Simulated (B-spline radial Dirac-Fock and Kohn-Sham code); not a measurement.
Model: independent-particle radiative and Coulomb Auger rates from relativistic LDA hole-state orbitals, with Dirac-Fock energies. Program: a radial atomic solver. Free neutral atoms.

Question: Order these holes by natural width, smallest first.
A. Nb L3 (2p3/2)
B. Br K (1s)
C. Lv K (1s)
D. Fl L2 (2p1/2)
E. Pr L3 (2p3/2)

Answer: A (1.62 eV), B (2.44 eV), E (3.28 eV), D (19.7 eV), C (227 eV).

Question: Order these holes by natural width, smallest first.
A. Fr M5 (3d5/2)
B. Sn M5 (3d5/2)
C. Db K (1s)
D. Gd L2 (2p1/2)
E. Sr L2 (2p1/2)

Answer: B (0.500 eV), E (1.43 eV), A (3.17 eV), D (3.91 eV), C (156 eV).

Values without a named source are computed, but for edge energies of neutral atoms, which are taken from tables.
